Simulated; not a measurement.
The numbers below are computed, except where a source is named.
All-electron atom: Md III in [Rn] 5f12.75 6d0.25 (fractional occupations, a model configuration). Code: a radial shooting solver on a logarithmic mesh with Libxc functionals. Model: scalar-relativistic Kohn-Sham, PBE, spin-polarised, spherical densities, finite nucleus; open shells are filled with parallel spins first (spin-orbit coupling, left out, can overturn this in heavy ions); Fermi nuclear charge, rms radius 5.89 fm (estimated from 0.836 A^(1/3) + 0.57 fm).

X-ray form factor f0, the Fourier transform of the density (f0(0) = 99):

| sin(theta)/lambda (1/angstrom) | f0 (electrons) |
|---|---|
| 0.05 | 98.042 |
| 0.1 | 95.352 |
| 0.15 | 91.394 |
| 0.2 | 86.711 |
| 0.25 | 81.781 |
| 0.3 | 76.945 |
| 0.4 | 68.246 |
| 0.5 | 61.087 |
| 0.6 | 55.229 |
| 0.8 | 46.214 |
| 1 | 39.592 |
| 1.25 | 33.340 |
| 1.5 | 28.327 |
| 2 | 20.621 |

Timing: the calculation behind this took 0.31 s of wall time on one thread (processor not recorded).
